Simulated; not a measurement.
Results of a calculation; reference values are marked as such.
Be3+, configuration 1s1. Code: a radial shooting solver on a logarithmic mesh with Libxc functionals. Model: scalar-relativistic Kohn-Sham, r2SCAN, spin-polarised, spherical densities, finite nucleus; open shells are filled with parallel spins first; meta-GGA in the generalised Kohn-Sham scheme; Fermi nuclear charge, rms radius 2.519 fm.

Normalised radial functions P(r) = r R(r), r in bohr:

```
   r/bohr * 1s up (the largest magnitude, 1.47, reaches the edge; | marks zero)
  0.02892 |              *
  0.03133 |                *
  0.03367 |                 *
  0.03618 |                  *
   0.0392 |                   *
  0.04212 |                    *
  0.04563 |                      *
  0.04904 |                       *
  0.05312 |                         *
  0.05709 |                          *
  0.06185 |                            *
  0.06646 |                              *
    0.072 |                               *
  0.07737 |                                 *
  0.08382 |                                   *
  0.09007 |                                     *
   0.0968 |                                      *
   0.1049 |                                        *
   0.1127 |                                          *
   0.1221 |                                            *
   0.1312 |                                              *
   0.1421 |                                               *
   0.1527 |                                                 *
   0.1654 |                                                  *
   0.1778 |                                                   *
   0.1926 |                                                    *
    0.207 |                                                     *
   0.2224 |                                                      *
    0.241 |                                                      *
    0.259 |                                                      *
   0.2805 |                                                      *
   0.3015 |                                                     *
   0.3266 |                                                    *
   0.3509 |                                                   *
   0.3802 |                                                 *
   0.4086 |                                               *
   0.4426 |                                            *
   0.4756 |                                         *
   0.5152 |                                      *
   0.5537 |                                   *
    0.595 |                                *
   0.6446 |                            *
   0.6927 |                         *
   0.7504 |                     *
   0.8064 |                  *
   0.8736 |               *
   0.9388 |            *
    1.017 |          *
    1.093 |       *
    1.184 |     *
    1.272 |    *
    1.378 |  *
    1.481 | *
```

1s up: eigenvalue -195.27 eV, 0 radial nodes, <r> = 0.376 bohr, 90 % of the charge inside 0.668 bohr.

The calculation behind this needed 0.03 s of wall time on one thread of Arm Neoverse V2. The host was shared with other jobs, which can slow a run.
